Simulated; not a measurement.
Ionisation ladder of hafnium, from Hf10+ to Hf18+. Each ion is in the ground configuration listed by NIST, and IE = E(next ion) - E(this ion). Calculated with a radial shooting solver on a logarithmic mesh with Libxc functionals: Dirac Kohn-Sham, PBE, spin-unpolarised, spherical densities, point nucleus; open shells fill j = l - 1/2 first.

| species | configuration | IE, Delta-SCF (eV) | <r> HOMO (bohr) | IE, NIST (eV) | kind | error (eV) |
|---|---|---|---|---|---|---|
| Hf10+ | [Kr] 4d10 4f12 5s2 5p2 | 204.65 | 0.604 | 209 | theory | -4.4 |
| Hf11+ | [Kr] 4d10 4f12 5s2 5p1 | 225.02 | 0.599 | 230 | theory | -5.0 |
| Hf12+ | [Kr] 4d10 4f12 5s2 | 253.39 | 0.593 | 270 | theory | -16.6 |
| Hf13+ | [Kr] 4d10 4f11 5s2 | 302.85 | 0.577 | 310 | theory | -7.1 |
| Hf14+ | [Kr] 4d10 4f11 5s1 | 325.50 | 0.572 | 334 | theory | -8.5 |
| Hf15+ | [Kr] 4d10 4f11 | 340.29 | 0.566 | 359 | theory | -18.7 |
| Hf16+ | [Kr] 4d10 4f10 | 376.98 | 0.553 | 399 | theory | -22.0 |
| Hf17+ | [Kr] 4d10 4f9 | 415.03 | 0.541 | 440 | theory | -25.0 |
| Hf18+ | [Kr] 4d10 4f8 | 454.40 | 0.529 | 481 | theory | -26.6 |

Reference values: NIST Atomic Spectra Database (exp. = measured, semi-emp. = semi-empirical, theory = theoretical value adopted there). The ionisation energy per charge of the ion left behind rises most, in proportion, at Hf13+ ([Kr] 4d10 4f11 5s2), from 19.492 to 21.632 eV. Spin polarisation and multiplet splitting are left out, so open shells lie too high by an amount that depends on their filling.

Beside tabulated values, note that spin-unpolarised runs miss the spin-polarisation part of the exchange energy of open shells.

Run times: 10 timed runs behind this needed 0.17 to 5.3 s of wall time each (median 0.2 s), on one thread (processor not recorded).
